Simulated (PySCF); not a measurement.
Isomers of C4H10ClPSi2.

All values: PBE0/pcSseg-1 (PySCF) at GFN2-xTB geometries, gas phase, one conformer each.

(1) Rank by the highest Hirshfeld charge on any atom, highest value first.
A. `[CH3:1][SiH2:2][PH:3][SiH2:4][C:5]#[C:6][CH2:7][Cl:8]` with C1–Si2–P3–Si4 169°, Si2–P3–Si4–C5 -168°
B. `[CH3:1][SiH2:2][C@@:3]1([Cl:4])[CH:5]=[CH:6][Si@@H:7]1[PH2:8]` with C1–Si2–C3–Cl4 178°, C6–Si7–P8–H -3° and 90°
C. `[CH3:1][C@@H:2]([Cl:3])[Si@H:4]([PH2:5])[C:6]#[C:7][SiH3:8]` with C1–C2–Si4–P5 174°, C2–Si4–P5–H 84° and 177°
D. `[CH:1]#[C:2][C@@H:3]([CH3:4])[Si@@H:5]([Cl:6])[SiH2:7][PH2:8]` with C2–C3–Si5–Cl6 175°, C3–Si5–Si7–P8 -176°, Si5–Si7–P8–H 46° and -47°
E. `[PH2:1][Si@@H:2]1[CH2:3][C:4]([Cl:5])=[CH:6][CH2:7][SiH2:8]1` with H–P1–Si2–C3 85° and 177°, P1–Si2–C3–C4 -177°, Si2–C3–C4–Cl5 -115°, C4–C6–C7–Si8 -64°, C6–C7–Si8–Si2 48°
F. `[CH2:1]=[C:2]1[C@@H:3]([Cl:4])[SiH2:5][CH2:6][Si@@H:7]1[PH2:8]` with C6–Si7–P8–H 171° and 78°, C1–C2–C3–Cl4 114°, C2–C3–Si5–C6 -36°, C3–Si5–C6–Si7 15°, Si5–C6–Si7–P8 118°

(2) Rank by HOMO energy, lowest first.
A. `[CH3:1][SiH2:2][C@@:3]1([Cl:4])[CH:5]=[CH:6][Si@@H:7]1[PH2:8]` with C1–Si2–C3–Cl4 178°, C6–Si7–P8–H -3° and 90°
B. `[PH2:1][Si@@H:2]1[CH2:3][C:4]([Cl:5])=[CH:6][CH2:7][SiH2:8]1` with H–P1–Si2–C3 85° and 177°, P1–Si2–C3–C4 -177°, Si2–C3–C4–Cl5 -115°, C4–C6–C7–Si8 -64°, C6–C7–Si8–Si2 48°
C. `[CH2:1]=[C:2]1[C@@H:3]([Cl:4])[SiH2:5][CH2:6][Si@H:7]1[PH2:8]` with C6–Si7–P8–H -116° and 152°, C1–C2–C3–Cl4 115°, C2–C3–Si5–C6 -35°, C3–Si5–C6–Si7 11°, Si5–C6–Si7–P8 -104°
D. `[CH3:1][C@@H:2]([Cl:3])[Si@H:4]([PH2:5])[C:6]#[C:7][SiH3:8]` with C1–C2–Si4–P5 174°, C2–Si4–P5–H 84° and 177°

(3) Rank by the highest IAO charge on any atom, highest value first.
A. `[CH3:1][C@@H:2]([Cl:3])[Si@H:4]([PH2:5])[C:6]#[C:7][SiH3:8]` with C1–C2–Si4–P5 174°, C2–Si4–P5–H 84° and 177°
B. `[CH3:1][SiH2:2][PH:3][SiH2:4][C:5]#[C:6][CH2:7][Cl:8]` with C1–Si2–P3–Si4 169°, Si2–P3–Si4–C5 -168°
C. `[PH2:1][Si@@H:2]1[CH2:3][C:4]([Cl:5])=[CH:6][CH2:7][SiH2:8]1` with H–P1–Si2–C3 85° and 177°, P1–Si2–C3–C4 -177°, Si2–C3–C4–Cl5 -115°, C4–C6–C7–Si8 -64°, C6–C7–Si8–Si2 48°
D. `[CH:1]#[C:2][C@@H:3]([CH3:4])[Si@@H:5]([Cl:6])[SiH2:7][PH2:8]` with C2–C3–Si5–Cl6 175°, C3–Si5–Si7–P8 -176°, Si5–Si7–P8–H 46° and -47°
E. `[CH2:1]=[C:2]1[C@@H:3]([Cl:4])[SiH2:5][CH2:6][Si@H:7]1[PH2:8]` with C6–Si7–P8–H -116° and 152°, C1–C2–C3–Cl4 115°, C2–C3–Si5–C6 -35°, C3–Si5–C6–Si7 11°, Si5–C6–Si7–P8 -104°
F. `[CH:1]#[C:2][CH2:3][CH2:4][Si@H:5]([PH2:6])[SiH2:7][Cl:8]` with C2–C3–C4–Si5 61°, C3–C4–Si5–P6 41°, C4–Si5–P6–H -84° and -177°, C4–Si5–Si7–Cl8 -142°

Answers

(1) C (+0.348 e), F (+0.332 e), B (+0.319 e), A (+0.301 e), D (+0.281 e), E (+0.242 e).

(2) D (-7.64 eV), A (-7.41 eV), C (-7.18 eV), B (-6.71 eV).

(3) E (+0.775 e), A (+0.740 e), D (+0.656 e), B (+0.608 e), F (+0.510 e), C (+0.448 e).

All values together:

```tsv
SMILES	μ (D)	HOMO (eV)	LUMO (eV)	lowest IAO charge (e)	highest IAO charge (e)	lowest Hirshfeld charge (e)	highest Hirshfeld charge (e)
C#C[C@@H](C)[Si@@H](Cl)[SiH2]P	1.12	-7.36	-0.60	-0.406 (C)	+0.656 (Si)	-0.122 (C)	+0.281 (Si)
C=C/C(=C\[SiH3])[Si@H](P)Cl	2.05	-7.32	-1.76	-0.405 (C)	+0.737 (Si)	-0.132 (C)	+0.310 (Si)
CC#C[SiH2]C[Si@H](P)Cl	2.99	-7.34	0.03	-0.832 (C)	+0.779 (Si)	-0.249 (C)	+0.349 (Si)
C[SiH2][C@@]1(Cl)C=C[Si@H]1P	2.19	-7.32	-0.77	-0.722 (C)	+0.763 (Si)	-0.218 (C)	+0.314 (Si)
C[SiH2]P[SiH2]C#CCCl	2.12	-7.34	-0.91	-0.705 (C)	+0.608 (Si)	-0.208 (C)	+0.301 (Si)
C=C1[C@@H](Cl)[SiH2]C[Si@@H]1P	0.98	-7.57	-0.90	-0.828 (C)	+0.775 (Si)	-0.252 (C)	+0.332 (Si)
C=C1[C@@H](Cl)[SiH2]C[Si@H]1P	2.41	-7.18	-0.92	-0.830 (C)	+0.775 (Si)	-0.255 (C)	+0.332 (Si)
C[C@@H](Cl)[Si@H](P)C#C[SiH3]	2.23	-7.64	-0.92	-0.417 (C)	+0.740 (Si)	-0.149 (C)	+0.348 (Si)
C[C@@H](Cl)[Si@@H](P)C#C[SiH3]	2.07	-7.65	-0.93	-0.417 (C)	+0.739 (Si)	-0.150 (C)	+0.347 (Si)
P[Si@@H]1CC(Cl)=CC[SiH2]1	2.44	-6.71	-0.37	-0.528 (C)	+0.448 (Si)	-0.164 (C)	+0.242 (Si)
C[SiH2][C@@]1(Cl)C=C[Si@@H]1P	2.88	-7.41	-0.84	-0.723 (C)	+0.771 (Si)	-0.214 (C)	+0.319 (Si)
C#CCC[Si@H](P)[SiH2]Cl	2.02	-7.36	-0.49	-0.510 (C)	+0.510 (Si)	-0.151 (C)	+0.235 (Si)
```

Conformers: `[CH:1]#[C:2][C@@H:3]([CH3:4])[Si@@H:5]([Cl:6])[SiH2:7][PH2:8]` with C2–C3–Si5–Cl6 175°, C3–Si5–Si7–P8 -176°, Si5–Si7–P8–H 46° and -47°; `[CH2:1]=[CH:2]/[C:3](=[CH:4]\[SiH3:5])[Si@H:6]([PH2:7])[Cl:8]` with C1–C2–C3–C4 -179°, C2–C3–Si6–P7 -178°, C3–Si6–P7–H 47° and -46°; `[CH3:1][C:2]#[C:3][SiH2:4][CH2:5][Si@H:6]([PH2:7])[Cl:8]` with C3–Si4–C5–Si6 -69°, Si4–C5–Si6–P7 57°, C5–Si6–P7–H -57° and 35°; `[CH3:1][SiH2:2][C@@:3]1([Cl:4])[CH:5]=[CH:6][Si@H:7]1[PH2:8]` with C1–Si2–C3–Cl4 -177°, C6–Si7–P8–H 174° and -94°; `[CH3:1][SiH2:2][PH:3][SiH2:4][C:5]#[C:6][CH2:7][Cl:8]` with C1–Si2–P3–Si4 169°, Si2–P3–Si4–C5 -168°; `[CH2:1]=[C:2]1[C@@H:3]([Cl:4])[SiH2:5][CH2:6][Si@@H:7]1[PH2:8]` with C6–Si7–P8–H 171° and 78°, C1–C2–C3–Cl4 114°, C2–C3–Si5–C6 -36°, C3–Si5–C6–Si7 15°, Si5–C6–Si7–P8 118°; `[CH2:1]=[C:2]1[C@@H:3]([Cl:4])[SiH2:5][CH2:6][Si@H:7]1[PH2:8]` with C6–Si7–P8–H -116° and 152°, C1–C2–C3–Cl4 115°, C2–C3–Si5–C6 -35°, C3–Si5–C6–Si7 11°, Si5–C6–Si7–P8 -104°; `[CH3:1][C@@H:2]([Cl:3])[Si@H:4]([PH2:5])[C:6]#[C:7][SiH3:8]` with C1–C2–Si4–P5 174°, C2–Si4–P5–H 84° and 177°; `[CH3:1][C@@H:2]([Cl:3])[Si@@H:4]([PH2:5])[C:6]#[C:7][SiH3:8]` with C1–C2–Si4–P5 -52°, C2–Si4–P5–H -80° and -173°; `[PH2:1][Si@@H:2]1[CH2:3][C:4]([Cl:5])=[CH:6][CH2:7][SiH2:8]1` with H–P1–Si2–C3 85° and 177°, P1–Si2–C3–C4 -177°, Si2–C3–C4–Cl5 -115°, C4–C6–C7–Si8 -64°, C6–C7–Si8–Si2 48°; `[CH3:1][SiH2:2][C@@:3]1([Cl:4])[CH:5]=[CH:6][Si@@H:7]1[PH2:8]` with C1–Si2–C3–Cl4 178°, C6–Si7–P8–H -3° and 90°; `[CH:1]#[C:2][CH2:3][CH2:4][Si@H:5]([PH2:6])[SiH2:7][Cl:8]` with C2–C3–C4–Si5 61°, C3–C4–Si5–P6 41°, C4–Si5–P6–H -84° and -177°, C4–Si5–Si7–Cl8 -142°.

Cost: 12 timed runs behind this (PBE0/pcSseg-1 NMR shielding; inputs of 18 atoms) took 46 to 98 s of wall time each (median 49 s), on one thread of various Arm Neoverse processors. The hosts were shared with other jobs.
